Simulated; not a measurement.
An input meant for MnBr₂ (charge 0, sextet).

```yaml
crystal:
  periodic: [false, false, false]
  atoms:
    - {symbol: Mn, position_ang: [-0.001637, -0.000945, -0.000047]}
    - {symbol: Br, position_ang: [-0.044497, -0.036410, 2.337147]}
    - {symbol: Br, position_ang: [0.046135, 0.037355, -2.337100]}
basis:
  gaussian: {orbitals: aug-cc-pVDZ, final_grid: {core_spheres: 1, valence_spheres: 1, degree: 5}}
magnetization: {spin_polarized: true, initial_magnetization: 5}
hamiltonian: {xc: {name: r2SCAN}}
output: {forces: true}
```

```sh
$ dft run in.yaml --threads 4 --pin off --events-out ev --progress --plain --max-ram 3916MiB
```

Shortened log:

```
Functional definition: r2SCAN
1430 factors; their error is unknown
mean field evaluation 1: about -171313.7006 eV, gradient 1.7e2 eV
mean field evaluation 2: about -170282.7735 eV, gradient 4.2e2 eV
mean field evaluation 4: about -171163.2294 eV, gradient 2.5e2 eV
mean field evaluation 8: about -171413.7430 eV, gradient 8.0e0 eV
mean field evaluation 16: about -171388.0890 eV, gradient 7.1e0 eV
mean field -171388.31470368 eV, -6298.4043941882 hartree, gradient 2.5e-5 eV, S^2 8.774178; 0 other end points of the search recorded, 0 dependent functions left out
reference -171388.31474657 eV, -6298.4043957643 hartree; 50, 45 occupied and 81, 86 virtual orbitals, 1430 factors
Total energy: -171388.31474657 eV, -6298.4043957643 hartree
Atom 0 at    -0.001637    -0.000945    -0.000047 Å, force     0.066764     0.038533     0.001903 eV/Å
Atom 1 at    -0.044497    -0.036410     2.337147 Å, force     0.181082     0.155285   -11.061722 eV/Å
Atom 2 at     0.046135     0.037355    -2.337100 Å, force    -0.247846    -0.193818    11.059819 eV/Å
Dipole moment:    -0.001812    -0.001046    -0.000052 e Å
```

(1) Something in this input is off. What?

Answers

(1) The integration grid is far too coarse. The run converged. The result belongs to that input, not to the species as meant.

Run time: the run behind this (3 atoms in its input) took 6 s on 4 threads of Arm Neoverse V2. The host was shared, and the program was a development build.
